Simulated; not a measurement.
PBE against CCSD(T) for [BeCl]+. Each level is taken at its own relaxed geometries (where no basis is named, def2-TZVP; correlated levels with the program's default frozen cores; DFT functionals carry a dispersion term only where D3 is named).

The structure compared is the lowest at CCSD(T) among those that both levels reach and that pass the checks made (modes over 15 cm⁻¹, clear bonding, no singlet with degenerate open orbitals and, where defined, T1 under 0.022 for singlets or 0.03 for open shells and <S²> within 0.1 of the pure value). Its geometry at CCSD(T):

```xyz
2

Be    -0.4805    -0.5304    -0.4937
Cl     0.4805     0.5304     0.4937
```
Charge +1, spin multiplicity 1.

```tsv
quantity	PBE	r2SCAN	r2SCANh	B3LYP (VWN5)	PBE0	CAM-B3LYP	MP2	CCSD(T)	PBE − CCSD(T)
triplet above singlet (kcal/mol)	76.6	76.2	75.4	74.7	75.0	74.9	76.9	73.8	+2.8
mean Cl–Be bond of the singlet (Å)	1.735	1.730	1.727	1.728	1.725	1.721	1.736	1.739	-0.004
highest mode of the singlet (cm⁻¹)	980	1003	1009	993	1008	1012	999	986	-6
```

Energy differences are electronic, without zero-point terms. Open shells are unrestricted. Singlets are restricted at MP2, CCSD(T). Singlets are unrestricted at PBE, r2SCAN, r2SCANh, B3LYP (VWN5), PBE0, CAM-B3LYP. CCSD(T) started from a stationary point reached with r2SCANh/def2-TZVP; MP2 started from a stationary point reached with r2SCANh/def2-TZVP. The multiplicity alone is fixed; the levels may sit in different spatial states. 

CCSD(T) is a level with limits of its own, so these are differences from it and not errors. Differences are taken before rounding.
Like structures have the same bonds, angles within 12° and torsions within 30°; open shells and d-metal species must also agree within 0.045 Å and 12 % in the top mode, and such a diatomic may not be both longer by over 0.015 Å and stiffer by over 3 % at one level, to screen out the grossest mismatches of electronic state.
MP2, CCSD(T): Frozen core orbitals: 5, fewer than the noble-gas cores hold.
Bonds are judged by distance (1.2 times the sum of covalent radii, 1.32 for bridging hydrogen, 1.5 where pieces are held stiffly; atoms across a flat four-ring of two O, N, S or halogen bridges, and doubly bridged s-block atoms, are not joined).
